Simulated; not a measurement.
Reactions of CH$_{6}$GaN (`C[NH][GaH2]`).

Gas-phase electronic energies from the program, PBE0-D4/def2-TZVP geometries. CCSD(T)/CBS is the MP2 limit (def2-TZVPP, def2-QZVPP) plus CCSD(T) − MP2 in def2-TZVPP, frozen cores. This one scheme is used for every species. DFT in def2-TZVPP. B3LYP here is the variant with VWN-RPA as its local correlation; programs differ in this. No spin–orbit coupling; open shells (•) take unrestricted orbitals. For Ga outer-core shells are correlated without core-valence functions, which leaves a few kJ/mol of doubt a bond. Scalar relativity is left out up to krypton. One conformer a species, not always the lowest.

```csv
reaction,CCSD(T)/CBS(def2) (kcal/mol)
`C[NH][GaH2]` + `CCN` → `CC[NH][GaH2]` + CH₃NH₂,?
`C[NH][GaH2]` → `[CH2]` (triplet) + `[NH2][GaH2]`,94.4
`C[NH][GaH2]` + `C=C(F)S` → `C=C(F)SC` + `[NH2][GaH2]`,-10.9
`C[NH][GaH2]` → `[CH3][GaH][NH2]`,-18.7
`C[NH][GaH2]` → `[GaH2]`• + `C[NH]`•,?
`C[NH][GaH2]` + `CO[SiH](F)S` → `CO[SiH](F)SC` + `[NH2][GaH2]`,-7.6
```

(1) Fill in the missing values. (An estimate is asked.)

Largest T1 diagnostic: 0.015, for `[GaH2]`•.

## Answers

(1) The program gave: `C[NH][GaH2]` + `CCN` → `CC[NH][GaH2]` + CH₃NH₂: -0.5 kcal/mol; `C[NH][GaH2]` → `[GaH2]`• + `C[NH]`•: +96.9 kcal/mol.

Wall-clock times of runs on species here: PBE0-D4/def2-TZVP vibrational analysis (11 runs), 1.9 s to 5.7 min each. They ran on 2 to 4 threads of various AMD EPYC, Arm Neoverse and Intel Xeon processors (where recorded). Some shared hosts; development build.
